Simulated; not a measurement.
Basis-set extrapolation for `COC(F)C(F)F` (PBE0-D4/def2-TZVP geometry, frozen core). Multiplicity 1, RHF reference.

```
                      def2-TZVPP   def2-QZVPP
                 HF  -489.892971  -489.914616
    MP2 correlation    -1.477757    -1.602455
CCSD(T) correlation    -1.557436      not run
```

Energies in hartree. Use E(X) = E(∞) + A·exp(−7.88·√X) for Hartree–Fock and E(X) = E(∞) + B·X^(−2.97) for correlation, with X = 3 and 4, and add CCSD(T) minus MP2 of the smaller set to the MP2 limit.

Question: What is the CCSD(T) energy at the basis-set limit?

Answer: HF limit: -489.914616 + (-0.021645) × 0.13774 = -489.91760. MP2 limit: -1.602455 + (-0.124698) × 0.74074 = -1.69482. Higher-order term: -1.557436 − (-1.477757) = -0.07968. Total: -491.69210 hartree, 6.58 eV below CCSD(T)/def2-TZVPP.

Wall-clock times of runs on this molecule (12 atoms): PBE0-D4/def2-TZVPP single point, 2.2 s; CCSD(T)/def2-TZVPP single point, 5.7 min. They ran on 8 threads of Arm Neoverse V2. The hosts were shared, so the times are rough. The program was a development build.
